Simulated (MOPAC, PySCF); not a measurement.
Metal series M(amd)2, each in one or more spin states. Gas-phase values, no solvent. One relaxed conformer stands for each flexible species; it need not be the lowest. Multiplicities are imposed; where one is given, others were not computed.

Quantity: adiabatic spin-state energy, in kcal/mol. Semi-empirical values (MOPAC) are differences of heats of formation.

Level 1: B3LYP/LANL2DZ // PBE-D3(BJ)/def2-SVP (PySCF)
Level 2: PM6 // PBE-D3(BJ)/def2-SVP (MOPAC)
Level 3: PM7 // PBE-D3(BJ)/def2-SVP (MOPAC)

```json
[
 {"species": "[Ni(formamidinato)2]: multiplicity 3 minus multiplicity 1", "level 1": "-4.83", "level 2": "12.4", "level 3": "-24.1"},
 {"species": "[Mn(formamidinato)2]: multiplicity 6 minus multiplicity 2", "level 1": "-74.0", "level 2": "6.72", "level 3": "31.4"},
 {"species": "[Mn(formamidinato)2]: multiplicity 4 minus multiplicity 2", "level 1": "-49.3", "level 2": "-10.6", "level 3": "-2.88"}
]
```
